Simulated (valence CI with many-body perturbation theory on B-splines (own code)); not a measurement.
# From CI to CI+MBPT in Ra XV

Calculated by valence CI with perturbative core correlation (CI+MBPT): six valence electrons over a frozen Dirac-Fock core [Xe] 4f14, a basis of 7 s, 7 p, 8 d, 6 f, 4 g, 1 h functions for each j, with the one-electron correlation potential Σ1, the two-electron term Σ2, the three-electron term Σ3, Breit, model QED; selected CI, second order for the rest, scaled by the run's own slope (own B-spline code, finite nucleus).

No measured levels were compared; by estimate terms of the open shell hold to 2 to 4 % of their energy, and close levels can change places. Core correlation moves these levels by up to 2700 cm⁻¹, and in measured spectra 5 to 20 % of such shifts remained as error; rates that hang on mixing are uncertain with them. Not all symmetries were solved, so the list stops early. Among the levels kept, up to 740 cm⁻¹ of a level comes from second order outside the variational space, and about a tenth of that is noise between levels of different J, which matters for small intervals. Only levels of the ground parity were solved; by the run's estimate the other parity begins above the list, which can be wrong where configurations are misplaced.

Each rung adds one term. CI alone is the Dirac-Coulomb CI over the frozen core; QED comes last and gives the full result, which names the levels. Energies are above (5d3/2^4 5d5/2^2) J=4 on the same rung, in eV.

Levels are named by their leading jj configuration (3d3/2^4 stands for four electrons in 3d with j = 3/2), which in mixed levels can hold well under half, so a name can repeat and another be missing.

| Level | CI alone |
| --- | --- |
| (5d3/2^4 5d5/2^2) J=2 | 1.318 |
| (5d3/2^4 5d5/2^2) J=0 | 3.678 |
| (5d3/2^3 5d5/2^3) J=3 | 4.786 |
| (5d3/2^3 5d5/2^3) J=4 | 5.719 |
| (5d3/2^3 5d5/2^3) J=1 | 5.588 |
| (5d3/2^3 5d5/2^3) J=5 | 7.314 |

Problem. What do these energies become with core correlation, Breit and QED?

Solution. (5d3/2^4 5d5/2^2) J=2 1.308 (-0.0096); (5d3/2^4 5d5/2^2) J=0 3.876 (+0.1983); (5d3/2^3 5d5/2^3) J=3 5.010 (+0.2231); (5d3/2^3 5d5/2^3) J=4 5.784 (+0.0649); (5d3/2^3 5d5/2^3) J=1 5.856 (+0.2679); (5d3/2^3 5d5/2^3) J=5 7.236 (-0.0782).

Problem. How does the ionisation energy move along the ladder, and which term matters most?

Solution. CI alone 296.13, + Σ1 297.92, + Σ2 300.04, + Σ3 300.16, + Breit 300.11, + QED 300.13 eV. The largest step is Σ2, 2.12 eV. NIST lists 299 ± 3 eV (theoretical).

Time and hardware: the run behind this took 45 min of wall time on one thread of Intel Xeon at 2.3 GHz. The host was shared, so the time is rough.
